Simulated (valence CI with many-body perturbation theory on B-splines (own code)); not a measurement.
# Forbidden lines of Es XCIV

Computed by valence CI with perturbative core correlation (CI+MBPT): four valence electrons over a frozen Dirac-Fock core [He], a basis of 11 s, 11 p, 10 d, 8 f, 5 g, 2 h functions for each j, with the one-electron correlation potential Σ1, the two-electron term Σ2, the three-electron term Σ3, Breit, model QED; selected CI, second order for the rest, scaled by the run's own slope (own B-spline code, finite nucleus).

The last digits are not significant, and no measured levels were compared; by estimate large intervals hold to a few tenths of a per cent, small ones and those within an open d or f shell to about a per cent. Among the levels kept, up to 990 cm⁻¹ of a level comes from second order outside the variational space, and about a tenth of that is noise between levels of different J, which matters for small intervals.

Lines 1 to 50 of 102 in falling wavelength, among levels below 2317.4 Ry, chosen from the decays that carry over 1 % of a level's rate. Wavelengths and rates use the calculated energies. Electric multipoles are in the length gauge, E1 and E2 with the static RPA response of the core. Weak lines are less certain than strong ones. Lines between different terms over intervals too small for the method are left out, as are lines whose strength nearly cancels. The highest levels of a list are the least certain.

Levels are named by their leading jj configuration (3d3/2^4 stands for four electrons in 3d with j = 3/2), which in mixed levels can hold well under half, so a name can repeat and another be missing. Letters in brackets count levels of one name in rising energy.

```csv
λ vac (nm),Upper,Lower,Type,A (s⁻¹),Branch %
0.2160,(2s 2p1/2 2p3/2^2) J=2 [a],(2s 2p1/2^2 2p3/2) J=2,M1,1.22e+12,1.8
0.2148,(2s 2p1/2 2p3/2 3d5/2) J=5,(2s 2p1/2^2 3d5/2) J=3,E2,2.00e+10,1.2
0.2148,(2s^2 2p1/2 2p3/2) J=1,(2s^2 2p1/2^2) J=0,M1,1.07e+12,100.0
0.2143,(2s^2 2p1/2 2p3/2) J=2,(2s^2 2p1/2^2) J=0,E2,2.11e+10,100.0
0.2126,(2s^2 2p3/2 3p1/2) J=1,(2s^2 2p1/2 3p1/2) J=0,M1,5.49e+11,1.4
0.2123,(2s^2 2p3/2^2) J=2,(2s^2 2p1/2 2p3/2) J=2,M1,8.22e+11,23.5
0.2123,(2s^2 2p3/2^2) J=2,(2s^2 2p1/2 2p3/2) J=2,E2,3.86e+10,1.1
0.2118,(2s^2 2p3/2^2) J=2,(2s^2 2p1/2 2p3/2) J=1,M1,8.15e+11,23.3
0.2115,(2s^2 2p3/2 3p3/2) J=3,(2s^2 2p1/2 3p3/2) J=2,M1,8.33e+11,1.2
0.2113,(2s^2 2p3/2 3d5/2) J=4,(2s^2 2p1/2 3d5/2) J=3,M1,8.23e+11,14.3
0.2095,(2s^2 2p3/2 3p1/2) J=2,(2s^2 2p1/2 3p1/2) J=1,M1,8.32e+11,2.3
0.2088,(2s^2 2p3/2^2) J=0,(2s^2 2p1/2 2p3/2) J=2,E2,5.95e+10,1.6
0.2083,(2s^2 2p3/2^2) J=0,(2s^2 2p1/2 2p3/2) J=1,M1,1.70e+12,46.5
0.1977,(2s 2p1/2^2 2p3/2) J=2,(2s^2 2p1/2^2) J=0,M2,4.49e+09,6.1
0.07898,(2s 2p1/2^2 3p1/2) J=0,(2s 2p1/2^2 2p3/2) J=1,M1,1.34e+12,5.9
0.07843,(2s^2 2p3/2 3p1/2) J=2,(2s^2 2p3/2^2) J=0,E2,3.09e+12,8.4
0.07843,(2s^2 2p3/2 3p1/2) J=1,(2s^2 2p3/2^2) J=0,M1,4.43e+11,1.1
0.07833,(2s^2 2p1/2 3p1/2) J=1,(2s^2 2p1/2 2p3/2) J=2,E2,7.96e+12,43.1
0.07833,(2s^2 2p1/2 3p1/2) J=1,(2s^2 2p1/2 2p3/2) J=2,M1,1.14e+12,6.2
0.07831,(2s 2p1/2^2 3p1/2) J=0,(2s 2p1/2^2 2p3/2) J=2,E2,1.59e+13,70.2
0.07826,(2s^2 2p1/2 3p1/2) J=1,(2s^2 2p1/2 2p3/2) J=1,E2,7.97e+12,43.2
0.07826,(2s^2 2p1/2 3p1/2) J=1,(2s^2 2p1/2 2p3/2) J=1,M1,2.30e+11,1.2
0.07795,(2s^2 2p3/2 3p1/2) J=2,(2s^2 2p3/2^2) J=2,E2,1.12e+13,30.2
0.07795,(2s^2 2p3/2 3p1/2) J=2,(2s^2 2p3/2^2) J=2,M1,6.82e+11,1.8
0.07795,(2s^2 2p3/2 3p1/2) J=1,(2s^2 2p3/2^2) J=2,E2,8.02e+12,20.2
0.07795,(2s^2 2p3/2 3p1/2) J=1,(2s^2 2p3/2^2) J=2,M1,1.13e+12,2.9
0.07790,(2s^2 2p1/2 3p1/2) J=0,(2s^2 2p1/2 2p3/2) J=2,E2,1.59e+13,49.4
0.07783,(2s^2 2p1/2 3p1/2) J=0,(2s^2 2p1/2 2p3/2) J=1,M1,1.32e+12,4.1
0.07131,(2s 2p1/2 2p3/2 3p3/2) J=4,(2s 2p1/2 2p3/2^2) J=2 [b],E2,7.34e+11,1.5
0.07069,(2s 2p1/2 2p3/2 3p3/2) J=4,(2s 2p1/2 2p3/2^2) J=3,E2,5.66e+12,11.7
0.07067,(2s^2 2p3/2 3p3/2) J=2,(2s^2 2p3/2^2) J=0,E2,3.50e+12,5.2
0.07067,(2s 2p1/2 2p3/2 3p3/2) J=3 [a],(2s 2p1/2 2p3/2^2) J=2 [a],E2,5.65e+12,5.0
0.07066,(2s 2p1/2 2p3/2 3p3/2) J=0 [b],(2s 2p1/2 2p3/2^2) J=2 [b],E2,1.00e+13,3.2
0.07061,(2p1/2^2 2p3/2 3p3/2) J=0,(2p1/2^2 2p3/2^2) J=2,E2,1.67e+13,1.3
0.07056,(2s^2 2p1/2 3p3/2) J=2,(2s^2 2p1/2 2p3/2) J=2,E2,6.07e+12,11.6
0.07055,(2s^2 2p1/2 3p3/2) J=1,(2s^2 2p1/2 2p3/2) J=2,E2,4.36e+12,9.7
0.07050,(2s^2 2p1/2 3p3/2) J=2,(2s^2 2p1/2 2p3/2) J=1,E2,2.63e+12,5.0
0.07050,(2s^2 2p1/2 3p3/2) J=1,(2s^2 2p1/2 2p3/2) J=1,E2,4.39e+12,9.8
0.07047,(2s^2 2p3/2 3p3/2) J=3,(2s^2 2p3/2^2) J=2,E2,6.98e+12,10.4
0.07046,(2s^2 2p3/2 3p3/2) J=1,(2s^2 2p3/2^2) J=2,E2,6.97e+12,9.8
0.07011,(2s^2 2p3/2 3p3/2) J=0,(2s^2 2p3/2^2) J=2,E2,1.76e+13,18.9
0.06874,(2s 2p1/2 2p3/2 3d5/2) J=5,(2s 2p1/2 2p3/2^2) J=3,M2,8.80e+11,50.5
0.06874,(2s 2p1/2 2p3/2 3d5/2) J=5,(2s 2p1/2 2p3/2^2) J=3,E3,5.23e+10,3.0
0.06850,(2s^2 2p3/2 3d5/2) J=4,(2s^2 2p3/2^2) J=2,M2,8.74e+11,15.2
0.06850,(2s^2 2p3/2 3d5/2) J=4,(2s^2 2p3/2^2) J=2,E3,6.62e+10,1.1
0.05325,(2s 2p1/2 2p3/2 3p3/2) J=3 [a],(2s 2p1/2^2 2p3/2) J=2,E2,2.46e+12,2.2
0.05316,(2s 2p1/2 2p3/2 3p3/2) J=4,(2s 2p1/2^2 2p3/2) J=2,E2,8.61e+12,17.8
0.05308,(2s^2 2p1/2 3p3/2) J=2,(2s^2 2p1/2^2) J=0,E2,8.94e+12,17.0
0.05308,(2s^2 2p1/2 3p3/2) J=1,(2s^2 2p1/2^2) J=0,M1,9.61e+11,2.1
0.05291,(2s^2 2p3/2 3p3/2) J=3,(2s^2 2p1/2 2p3/2) J=2,E2,4.60e+12,6.9
```

Cost: the calculation behind this took 1.7 min (wall time) on one thread of Arm Neoverse V1. The host was shared with other jobs, which can slow a run.
